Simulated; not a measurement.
Results of a calculation; reference values are marked as such.
All-electron atom: Th LXXI in [Ar] 3d2. Code: a radial shooting solver on a logarithmic mesh with Libxc functionals. Model: Dirac Kohn-Sham, PBE, spin-unpolarised, spherical densities, finite nucleus; open shells are shared between the two j in proportion to 2j + 1; Fermi nuclear charge, rms radius 5.7848 fm.

Normalised radial functions P(r) = r R(r) (large component), r in bohr:

```
   r/bohr * 3p1/2, o 3p3/2, + 4s1/2 (the largest magnitude, 2.93, reaches the edge; | marks zero, & curves that meet)
0.0005558                             o*+
0.0007009                             o*+
0.0008839                             o* +
 0.001115                             o* +
 0.001417                             o*  +
 0.001787                             o * +
 0.002254                             o *  +
 0.002842                             |o*   +
 0.003585                             |o *  +
 0.004521                             | o * +
 0.005701                             | o  *+
 0.007247                             |  o  +*
  0.00914                             |    &  *
  0.01153                             |   +  o  *
  0.01454                             |+       o   *
  0.01833                           + |           o  *
  0.02312                        +    |             o *
  0.02916                     +       |               &
  0.03706                   +         |             * o
  0.04674                     +       |       *    o
  0.05895                          +  *     o
  0.07434                  *      o   |    +
  0.09375       *      o              |           +
   0.1182  *  o                       |            +
   0.1491   &                         |     +
   0.1895        o  *         +       |
    0.239          +      o *         |
   0.3015        +               o *  |
   0.3802               +            &|
   0.4794                        +    &
   0.6046                            +&
   0.7625                             &
```

3p1/2: eigenvalue -9729.9 eV, 1 radial node at r = 0.0583 bohr, <r> = 0.135 bohr, 90 % of the charge inside 0.203 bohr. 3p3/2: eigenvalue -8825.6 eV, 1 radial node at r = 0.0682 bohr, <r> = 0.150 bohr, 90 % of the charge inside 0.223 bohr. 4s1/2 (empty): eigenvalue -5200.9 eV, 3 radial nodes at r = 0.0160, 0.0652, 0.168 bohr, <r> = 0.276 bohr, 90 % of the charge inside 0.390 bohr.

Time and hardware: the run behind this took 0.06 s on one thread (processor not recorded).
